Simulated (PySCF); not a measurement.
**Isomers of C7H9N: computed energies against enthalpies of formation**

**The experiment to reproduce.**

CRC Handbook of Chemistry and Physics lists, for the gas at 298.15 K: enthalpy of formation of `Cc1cccc(N)c1` (m-toluidine) 54.6 kJ/mol; enthalpy of formation of `Cc1ccc(N)cc1` (p-toluidine) 55.3 kJ/mol; enthalpy of formation of `Cc1cccc(C)n1` (2,6-lutidine) 58.1 kJ/mol; enthalpy of formation of `NCc1ccccc1` (benzylamine) 94.4 kJ/mol.

The runs below try to reproduce these values; the comparison stands at the end.

Differences of these values give the isomerisation enthalpies. Geometries: PBE0-D3(BJ)/def2-TZVP; runs in PySCF, gas phase, with a dispersion term only where the level names one. Total electronic energies (Eh):

| SMILES | PBE0-D3(BJ)/def2-TZVP | PBE0/pcSseg-2 |
| --- | --- | --- |
| Cc1cccc(N)c1 | -326.66356 | -326.65173 |
| Cc1ccc(N)cc1 | -326.66243 | -326.65062 |
| Cc1cccc(C)n1 | -326.65953 | -326.64663 |
| NCc1ccccc1 | -326.64921 | -326.63730 |

Zero-point and thermal terms are left out, so the computed numbers are electronic energies.

## Comparison

Relative to `Cc1cccc(N)c1`, the lowest by measurement, in kJ/mol (measured: enthalpies at 298.15 K; computed: electronic energies):

```
      SMILES  measured  PBE0-D3(BJ)/def2-TZVP  PBE0/pcSseg-2
Cc1cccc(N)c1       0.0                    0.0            0.0
Cc1ccc(N)cc1       0.7                    3.0            2.9
Cc1cccc(C)n1       3.5                   10.6           13.4
  NCc1ccccc1      39.8                   37.7           37.9
```

Measured values: 54.6 kJ/mol (298.15 K; CRC Handbook of Chemistry and Physics) for the first row; the others come from the same table. Mean unsigned miss over the other isomers: PBE0-D3(BJ)/def2-TZVP 3.8, PBE0/pcSseg-2 4.7 kJ/mol. The two lowest measured values lie only 0.7 kJ/mol apart, so their order may not be settled by the table. One conformer stands for `Cc1cccc(N)c1` and `NCc1ccccc1`, not necessarily the lowest, while the measurement averages over conformers. Where a level misses, the cause wasn't examined.

Conformer computed: `[CH3:1][c:2]1[cH:3][cH:4][cH:5][c:6]([NH2:7])[cH:8]1`: H–N7–C6–C5 -25°, H–N7–C6–C5 -159°.

Wall time of the runs with 17 atoms in the input: PBE0/pcSseg-2 NMR shielding (4 runs), 67 s to 3.9 min each; PBE0-D3(BJ)/def2-TZVP geometry optimisation (4 runs), 3.4 to 11 min each. They ran on 2 threads of various Intel Xeon processors. This isn't a like-for-like benchmark. The hosts were shared with other jobs.
